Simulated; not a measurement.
CH₆BIOSi (`CB(O)[SiH2]I`), relaxed with RKS PBE0-D4/def2-TZVP from a PBE-D4/def2-SVP geometry. The force threshold is 0.005 eV/Å; the program also tests the step.

The species carries charge 0 and has multiplicity 1. I: def2 effective core potential.

Start:

```xyz
11

C    -0.850   -1.217    0.742
B     0.193   -0.545   -0.219
O     0.782   -1.307   -1.187
Si    0.613    1.458   -0.070
I    -1.418    2.642   -0.899
H    -1.029   -2.284    0.503
H    -1.818   -0.671    0.703
H    -0.511   -1.140    1.798
H     1.410   -0.817   -1.748
H     1.758    1.913   -0.946
H     0.870    1.968    1.324
```

| step | energy (eV) | largest force (eV/Å) | largest move (Å) |
| --- | --- | --- | --- |
| 1 | -19833.8304 | 0.545 | 0.000 |
| 2 | -19833.8607 | 0.171 | 0.049 |
| 3 | -19833.8646 | 0.129 | 0.025 |
| 4 | -19833.8658 | 0.068 | 0.011 |
| 5 | -19833.8659 | 0.043 | 0.004 |
| 6 | -19833.8660 | 0.012 | 0.004 |
| 7 | -19833.8661 | 0.027 | 0.006 |
| 8 | -19833.8662 | 0.023 | 0.018 |
| 9 | -19833.8662 | 0.022 | 0.021 |
| 10 | -19833.8663 | 0.018 | 0.018 |
| 11 | -19833.8664 | 0.011 | 0.016 |
| 12 | -19833.8665 | 0.017 | 0.035 |
| 13 | -19833.8666 | 0.015 | 0.010 |
| 14 | -19833.8666 | 0.011 | 0.002 |
| 15 | -19833.8666 | 0.006 | 0.004 |
| 16 | -19833.8666 | 0.003 | 0.006 |
| 17 | -19833.8666 | 0.003 | 0.006 |

End:

```xyz
11

C    -0.827   -1.219    0.759
B     0.174   -0.531   -0.220
O     0.735   -1.272   -1.207
Si    0.601    1.459   -0.063
I    -1.337    2.629   -1.031
H    -1.037   -2.255    0.485
H    -1.771   -0.665    0.804
H    -0.427   -1.203    1.779
H     1.344   -0.794   -1.775
H     1.787    1.887   -0.858
H     0.758    1.964    1.325
```

It took 38 s on 4 threads of an Intel Xeon Platinum 8559C on a shared host, with 0.68 GiB of host memory at the peak.
